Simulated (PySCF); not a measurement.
## Electric field gradients and quadrupole coupling constants

Compound: C6H11N.
Cartesian coordinates in Å at the GFN2-xTB level; atoms count from 1:
```xyz
18
C6H11N angstrom
C      2.3864    0.3552   -0.1260
C      1.2200   -0.5939   -0.3738
N      0.0416   -0.1756    0.3478
C     -0.5455    1.0860   -0.0892
C     -2.0121    0.8979    0.1447
C     -2.2760   -0.3642    0.4303
C     -1.0185   -1.1755    0.4166
H      3.2926   -0.0405   -0.5779
H      2.5447    0.4682    0.9427
H      2.1880    1.3348   -0.5524
H      1.0297   -0.6714   -1.4631
H      1.4883   -1.5896   -0.0097
H     -0.1351    1.9160    0.4965
H     -0.3516    1.2968   -1.1572
H     -2.7108    1.7109    0.0606
H     -3.2364   -0.8056    0.6280
H     -0.8967   -1.7827    1.3213
H     -1.0174   -1.8606   -0.4509
```

Field gradients from the PBE0/pcSseg-1 density (PySCF, non-relativistic), principal values in atomic units, ordered |Vxx| ≤ |Vyy| ≤ |Vzz|:

```
atom     Vxx     Vyy      Vzz
  N3  0.6249  0.7350  -1.3599
```

**Question.** Find the asymmetry η = (Vxx − Vyy)/Vzz and the couplings χ = eQV/h (234.96 MHz × Q in barn × V in au), with Q(14N) = 0.02044 b.

**Answer.** 
```json
{"atom": "N3", "environment": "tertiary amine nitrogen", "nucleus": "14N", "η": "0.08", "χzz (MHz)": "-6.53", "χxx (MHz)": "3.00", "χyy (MHz)": "3.53"}
```

**Question.** What is Vzz at N3 in SI units (1 au = 9.71736 × 10²¹ V/m²)?

**Answer.** -1.3599 au = -13.215 × 10²¹ V/m².

**Question.** What couplings would deuterons (Q(2H) = 0.00286 b) have in place of the hydrogens, at this geometry?

**Answer.** 
| atom | bonded to | bond length (Å) | Vzz (au) | η | χzz (kHz) |
| --- | --- | --- | --- | --- | --- |
| H8 | C1 | 1.087 | 0.3173 | 0.02 | 213 |
| H9 | C1 | 1.086 | 0.3170 | 0.02 | 213 |
| H10 | C1 | 1.087 | 0.3170 | 0.02 | 213 |
| H11 | C2 | 1.108 | 0.2731 | 0.05 | 184 |
| H12 | C2 | 1.094 | 0.2970 | 0.05 | 200 |
| H13 | C4 | 1.096 | 0.2958 | 0.03 | 199 |
| H14 | C4 | 1.106 | 0.2775 | 0.06 | 187 |
| H15 | C5 | 1.075 | 0.3410 | 0.05 | 229 |
| H16 | C6 | 1.075 | 0.3410 | 0.05 | 229 |
| H17 | C7 | 1.096 | 0.2948 | 0.03 | 198 |
| H18 | C7 | 1.105 | 0.2777 | 0.06 | 187 |

Isolated species at its GFN2-xTB geometry (one conformer only). GFN2-xTB bond lengths can be off by several hundredths of an ångström, more for odd bonds, and the gradients follow them. With so small a basis the couplings can be 20 % off.

Cost: the PBE0/pcSseg-1 NMR shielding run behind this (18 atoms in its input) took 28 s of wall time on one thread of Intel Xeon Platinum 8488C, with a peak memory of 0.78 GiB. The host was shared with other jobs, which can slow a run.
